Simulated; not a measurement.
`BCS[SiH2][SiH3]`. The species carries charge 0 and has multiplicity 1.

```xyz
14

B    -1.6716    1.9965   -1.4497
C    -0.6491    1.2373   -0.5615
S     0.6047    0.2987   -1.4837
Si    1.6913   -0.5652    0.1360
Si    0.3653   -2.0802    1.3328
H    -1.6837    1.9039   -2.6407
H    -2.4825    2.6845   -0.9000
H    -1.2358    0.5705    0.0875
H    -0.1725    1.9490    0.1247
H     2.1922    0.5023    1.0497
H     2.8515   -1.2641   -0.4771
H    -0.9049   -1.4259    1.7540
H     0.0306   -3.2456    0.4724
H     1.0644   -2.5617    2.5557
```

Problem. List the harmonic frequencies (cm⁻¹, unscaled) at PBE0-D4/def2-TZVP. (An estimate is asked.)

Solution. The calculation gave: 45, 64, 89, 106, 115, 146, 283, 354, 409, 501, 521, 529, 573, 646, 712, 771, 872, 890, 916, 936, 939, 979, 1003, 1134, 1191, 1259, 1380, 2186, 2208, 2215, 2224, 2231, 2585, 2673, 3012, 3054.

Problem. Is this a minimum?

Solution. Yes, all 36 modes are real.

Problem. Give the ideal-gas thermochemistry at 298.15 K and 1 bar (rigid rotor, harmonic oscillator; point group C1, symmetry number 1).

Solution. Zero-point energy 237.8 kJ/mol; H(298) − E = 266.4 kJ/mol; entropy 414.3 J/(mol·K), of which translation 168.6, rotation 119.6, vibration 126.1; G(298) − E = 142.9 kJ/mol. Modes under 100 cm⁻¹ are hindered rotations or soft bends, so the harmonic entropy is rough.

Problem. And at 400, 500, 600, 800 and 1000 K?

Solution. 
```csv
T (K),H − E (kJ/mol),S (J/mol/K),G − E (kJ/mol)
400,283.1,462.2,98.2
500,302.0,504.4,49.8
600,323.0,542.6,-2.6
800,369.7,609.5,-117.9
1000,421.1,666.8,-245.7
```

Problem. Rotational constants (cm⁻¹)?

Solution. 0.1296, 0.0407, 0.03403.

Wall times of runs on this molecule (14 atoms): PBE0-D4/def2-TZVP relaxation, 46 s; PBE0-D4/def2-TZVP vibrational analysis, 4.6 min. They ran on 4 threads of Arm Neoverse V1. The hosts were shared, so the times are rough. The program was a development build.
